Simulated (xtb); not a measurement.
F₂Ge, charge -1, doublet, at a GFN2-xTB geometry of the parent triplet, not of the singlet ground state of GeF₂ (a state made from the parent by changing its charge; the spin is typed, not shown lowest).

The xtb input:
```
$ xtb mol.xyz --gfn 0 --chrg -1 --uhf 1 --json

# file mol.xyz
3

Ge     0.01078596    -0.00766682     0.33769324
F      0.83389596     1.52835128    -0.59320123
F     -0.87224604    -1.50109147    -0.60748585
```

Give the partial charges in atom order at the level GFN0-xTB (xtb).

Ge1 0.11, F2 -0.55, F3 -0.55

Estimate the total energy that GFN0-xTB returns for this input.

-11.0447 Eh
